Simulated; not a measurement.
Reactions of CH4SSi, SMILES `CS[SiH]`.

Computed with an electronic-structure code on PBE0-D4/def2-TZVP structures; ΔE is electronic, products minus reactants. CCSD(T)/CBS adds triple-zeta CCSD(T) − MP2 to the extrapolated MP2 energy (def2 sets, frozen cores). This one scheme is used for every species. Functionals use def2-TZVPP. Elements past krypton have def2 core potentials. For Br, Ge, Sn outer-core shells are correlated without core-valence functions, which leaves a few kJ/mol of doubt a bond. Scalar relativity is left out up to krypton. One conformer a species, not always the lowest. Close contacts that the SMILES don't draw, and that count in the energies: S···Al 2.53 Å in `F[SiH]([AlH2])S`.

```csv
reaction,CCSD(T)/CBS(def2) (kJ/mol)
`CS[SiH]` + `C[O][Ge][S]C` → `CS[Si]SC` + `C[O][GeH]`,?
`CS[SiH]` + `N[SiH]([SiH3])Br` → `CS[Si]N` + `[SiH3][SiH2]Br`,-36
`CS[SiH]` + `C[N](C)[Sn][Cl]` → `CN(C)[SiH]` + `C[S][Sn][Cl]`,?
`CS[SiH]` → `C[Si]S`,-47
`CS[SiH]` + `F[SiH]([AlH2])S` → `CS[Si]S` + `F[SiH2][AlH2]`,-22
`CS[SiH]` + `[CH3][GeH]([CH3])[C]#N` → `C[Si]SC` + `[CH3][GeH2][C]#N`,0
```

(1) Fill in the missing values. (Best estimate.)

Largest T1 diagnostic: 0.017, for `C[N](C)[Sn][Cl]`.

Results:

(1) The program gave: `CS[SiH]` + `C[O][Ge][S]C` → `CS[Si]SC` + `C[O][GeH]`: +39.5 kJ/mol; `CS[SiH]` + `C[N](C)[Sn][Cl]` → `CN(C)[SiH]` + `C[S][Sn][Cl]`: -43.1 kJ/mol.

Wall times of runs on species here (7 to 12 atoms): PBE0-D4/def2-TZVPP single point (17 runs), 1.7 to 7.5 s each; PBE0-D4/def2-TZVP vibrational analysis (13 runs), 34 s to 4.5 min each. They ran on 2 to 4 threads of various AMD EPYC, Arm Neoverse and Intel Xeon processors (where recorded). Some hosts were shared with other jobs. The program was a development build.
